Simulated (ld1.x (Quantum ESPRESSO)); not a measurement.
Transferability test, ultrasoft potential for uranium

uranium, ultrasoft, made with ld1.x (Quantum ESPRESSO) 7.5 (LDA (PZ), fully relativistic). Core [Xe] 4f14 5d10, reference 5f3 6s2 6p6 6d1.5 7s1.5 7p0. Waves: 6s (bound): rcut 2.15, rcutus 2.35 bohr; 7s (bound): rcut 2.15, rcutus 2.35 bohr; 6p (bound): rcut 2.35, rcutus 2.60 bohr; 7p (bound, empty): rcut 2.35, rcutus 2.60 bohr; 6d (bound): rcut 2.90, rcutus 3.50 bohr; 6d channel at 0.45 Ry: rcut 2.90, rcutus 3.50 bohr; 5f (bound): rcut 1.30, rcutus 1.54 bohr; 5f channel at 2.2 Ry: rcut 1.30, rcutus 1.54 bohr. Local part: all-electron potential smoothed inside 1.10 bohr (lloc = -1). Core correction: Bessel-smoothed model core, default radius (core density twice the valence density). Augmentation charge: PSQ, radius 1.10 bohr.

Open shells are filled in proportion to 2j + 1 (rel_dist='average').

Energies are relative to the spin-unpolarised reference configuration 5f3 6s2 6p6 6d1.5 7s1.5 7p0; without spin polarisation the order of configurations can differ from experiment. Not all tests gave a result: 1 of 7 tests not solved or not reliable. Left out of the table: 5f2 6s2 6p6 6d1 7s2 7p0 (solver errors, printed error -3.9 eV).

Its overlap operator is not positive definite in a basis up to 400 Ry (lowest eigenvalue s -0.03, p1/2 -0.32, p3/2 -0.02), so the file is unfit for use: the generalised eigenproblem breaks down once the basis is large enough, and its test numbers describe a broken file.

```csv
valence configuration,charge,ΔE all-electron (eV),error AE − PS (meV)
5f3 6s2 6p6 6d1 7s2 7p0,0,-0.978,-1.9
5f3 6s2 6p6 6d1 7s1 7p0,+1,5.958,-1.1
5f3 6s2 6p6 6d1 7s0 7p0,+2,18.301,-1.2
5f3 6s2 6p6 6d2 7s1 7p0,0,1.014,-1.2
5f3 6s2 6p6 6d1 7s0 7p1,+1,9.978,-3.4
5f3 6s2 6p6 6d2 7s0 7p0,+1,7.525,-5.8
```

An occupied level of the Bessel-basis test differs from the generator's by 0.05 Ry, so cutoffs and ghosts were not judged.

Run time: the calculation behind this took 6.7 s of wall time on one thread (processor not recorded).
